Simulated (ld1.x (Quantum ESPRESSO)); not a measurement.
Plane-wave convergence, TM semilocal potential for curium (Cm)

| Property | Result |
| --- | --- |
| Element | curium (Cm) |
| Generator | ld1.x (Quantum ESPRESSO) 7.5 |
| Type | norm-conserving Troullier–Martins (semilocal form) |
| Functional | PBE |
| Relativity | scalar-relativistic |
| Frozen core | [Xe] 4f14 5d10 |
| Valence charge | 18 |
| Reference configuration | 5f7 6s2 6p6 6d1 7s2 7p0 |
| Partial waves | 6s (bound): rc 1.70 bohr; 6p (bound): rc 2.35 bohr; 5f (bound): rc 0.95 bohr; 6d (bound): rc 2.70 bohr |
| Local potential | the d channel |
| Core correction | a·sin(br)/r model core, default radius (core density twice the valence density) |

Occupied shells without a wave of their own: 7s. They enter only through the test configuration that unscreens the potential, and ld1.x also counts them in the model core charge.

The pseudo-atom Hamiltonian at the reference potential is diagonalised in spherical Bessel functions j_l(qr) that vanish at 20 bohr, with q² up to the cutoff. All-electron valence levels (Ry): 6s -4.1198, 7s -0.3327, 6p -1.9073, 7p -0.0818, 5f -0.4998, 6d -0.1475.

Task: How do the lowest levels (Ry) of each channel move with the cutoff, and are there ghosts?

Result:

```json
{"cutoff (Ry)": "8", "s #1": "-3.6297", "s #2": "-0.2984", "s #3": "0.0004", "p #1": "-1.8779", "p #2": "-0.0808", "f #1": "0.0967", "d #1": "-0.1359", "Σ f·Δε (mRy)": "5448.6"}
{"cutoff (Ry)": "21", "s #1": "-4.0807", "s #2": "-0.3453", "s #3": "-0.0057", "p #1": "-1.9056", "p #2": "-0.0858", "f #1": "0.0967", "d #1": "-0.1474", "Σ f·Δε (mRy)": "4274.9"}
{"cutoff (Ry)": "45", "s #1": "-4.1110", "s #2": "-0.3502", "s #3": "-0.0063", "p #1": "-1.9072", "p #2": "-0.0860", "f #1": "0.0960", "d #1": "-0.1475", "Σ f·Δε (mRy)": "4189.9"}
{"cutoff (Ry)": "90", "s #1": "-4.1195", "s #2": "-0.3515", "s #3": "-0.0065", "p #1": "-1.9073", "p #2": "-0.0860", "f #1": "-0.3279", "d #1": "-0.1475", "Σ f·Δε (mRy)": "1202.5"}
{"cutoff (Ry)": "160", "s #1": "-4.1198", "s #2": "-0.3516", "s #3": "-0.0065", "p #1": "-1.9073", "p #2": "-0.0860", "f #1": "-0.4921", "d #1": "-0.1475", "Σ f·Δε (mRy)": "52.4"}
{"cutoff (Ry)": "300", "s #1": "-4.1198", "s #2": "-0.3516", "s #3": "-0.0065", "p #1": "-1.9073", "p #2": "-0.0860", "f #1": "-0.4996", "d #1": "-0.1475", "Σ f·Δε (mRy)": "0.3"}
{"cutoff (Ry)": "400", "s #1": "-4.1198", "s #2": "-0.3516", "s #3": "-0.0065", "p #1": "-1.9073", "p #2": "-0.0860", "f #1": "-0.4996", "d #1": "-0.1475", "Σ f·Δε (mRy)": "0.0"}
```

Result: no extra level below or beside the all-electron valence levels (s, p, f, d tested); the semilocal form is local in each channel, so this says nothing of the separable form that plane-wave codes build from it; 10 mRy is reached at 200 Ry and 1 mRy at 230 Ry.

ld1.x takes every shell without a wave as core, so the model core holds the 7s electrons as well and exchange and correlation see them twice. This cancels in the reference configuration, but the file is broken for other ones, and its errors say nothing about a proper core correction. 2 of 7 tests not solved or not reliable.

Run time: the calculation behind this took 8.9 s (wall time) on one thread (processor not recorded).
